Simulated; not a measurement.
Values are calculated unless marked as measured or tabulated.
All-electron atom: Gd I in [Xe] 4f7 5d1 6d2 (not the ground configuration).

Level of theory: scalar-relativistic Kohn-Sham, PBE, spin-polarised, spherical densities, finite nucleus; open shells are filled with parallel spins first (spin-orbit coupling, left out, can overturn this in heavy ions); Fermi nuclear charge, rms radius 5.1569 fm (a radial shooting solver on a logarithmic mesh with Libxc functionals).

Energy parts (hartree):
| part | energy |
|---|---|
| total | -11270.2160 |
| kinetic | 12100.0373 |
| electron-nucleus | -27478.0196 |
| Hartree | 4356.5682 |
| exchange-correlation | -248.8019 |

Orbitals (lengths in bohr, moments of r in powers of bohr; <r^-3> diverges for s and p1/2; r(90%) holds 90 % of the orbital's charge):
orbital  occ.  eigenvalue (hartree)    <r^-3>  r(90%)
1s down     1             -1841.152         -  0.0396
1s up       1             -1841.152         -  0.0396
2s up       1             -304.1630         -   0.144
2s down     1             -304.1598         -   0.144
2p up       3             -270.7169     11420   0.134
2p down     3             -270.7146     11420   0.134
3s up       1             -67.61584         -   0.358
3s down     1             -67.51928         -   0.358
3p up       3             -57.25160      2394   0.364
3p down     3             -57.15541      2400   0.363
3d up       5             -43.55346     322.9   0.345
3d down     5             -43.47922     323.7   0.344
4s up       1             -13.86691         -   0.794
4s down     1             -13.64040         -   0.794
4p up       3             -10.45030     534.8   0.851
4p down     3             -10.22544     533.8   0.851
4d up       5              -5.72212     60.37   0.955
4d down     5              -5.49925     60.14   0.957
5s up       1              -2.09635         -    1.91
5s down     1              -1.96675         -    1.94
5p up       3              -1.26115     74.73    2.26
5p down     3              -1.15711     70.12    2.31
4f up       7              -0.60914     8.186    1.45
4f down     0              -0.40750     7.821    1.56
5d up       1              -0.30336     3.892    3.69
6s up       0              -0.30088         -    5.20
5d down     0              -0.24561     3.341    3.95
6p up       0              -0.16243     6.709    7.14
6d up       2              -0.04904    0.2953    11.6
5f up       0              -0.00723  0.007199    16.5

The highest occupied level is 6d up at -1.335 eV. The configuration is held as typed, so some empty levels lie below it. The density falls to 0.001 e/bohr^3 at r = 3.77 bohr. The spin density at the nucleus is -1.00 e/bohr^3 (1s 0.01, 2s -1.11, 3s -16.63, 4s 2.53, 5s 14.20). Spin moment in Bohr magnetons: 10.

Run time: the run behind this needed 0.31 s of wall time on one thread (processor not recorded).
